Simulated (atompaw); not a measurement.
# Building the PAW (atompaw) potential for Ga (PBE, scalar-relativistic).

The input file (atompaw 4.2.0.5):

```
Ga 31
GGA-PBE scalarrelativistic loggrid 1500 logderivrange -3 5 201
4 4 3 0 0 0
4 1 1
0 0 0
c
c
c
v
c
c
v
c
2
2.65 2.30 2.65 1.40
y
-0.15
n
y
0.3
n
y
0.35
n
custom rrkj gramschmidtortho sinc
3 0 vpsmatchnc
1.45
2.65
2.65
2.65
2.40
PWSCFOUT
UPFDX 0.0125d0 UPFXMIN -7.d0 UPFZMESH 31.d0
END
```

Command:

```bash
atompaw < Ga.input > Ga.log
```

Resulting log (summary file):

```
[... start of the log left out ...]
 Total energy
   Total                    :    -3887.87566036634826
   Valence                  :     -153.26059149993662

 PAW parameters:
       lmax =            2
         rc =    2.6616381900736852
        irc =         1095
   rc_shape =    2.3073155593767201
    rc_vloc =    2.6616381900736852
    rc_core =    1.4053208903079972
   Vloc: VPS match (norm-conservation) with l= 3;e=   0.0000E+00
   Projector type: RRKJ pseudization + Gram-Schmidt ortho.
   Sinc^2 compensation charge shape zeroed at   2.3073E+00

 Number of basis functions     5
 No.   n  nodes  l      Energy         Cp coeff         Occ
  1    4    3    0   -0.6577190E+00  0.1000000E+01  0.2000000E+01
  2  999    4    0   -0.1500000E+00  0.1097787E+01  0.0000000E+00
  3    4    2    1   -0.1895676E+00  0.1000000E+01  0.1000000E+01
  4  999    3    1    0.3000000E+00  0.4919552E-02  0.0000000E+00
  5  999    1    2    0.3500000E+00  0.1000000E+01  0.0000000E+00

 Eigenvalues of overlap operator (in the basis of projectors):
    1       -4.15798992E-01
    2        7.20916219E-02
    3        2.02877632E-01
    4        5.84913175E+00
    5        1.28024287E+01

The overlap operator has at least one negative eigenvalue!
It might be not positive definite...
Program is stopping.
This probably means that your projectors are too similar
or that your PAW basis is incomplete.
Advice: try to change your input parameters (f.i. : reference energies).
```

The run stopped because the overlap operator built from these waves and projectors is not positive definite.

The run took about 5.4 s on one core of a shared server CPU.
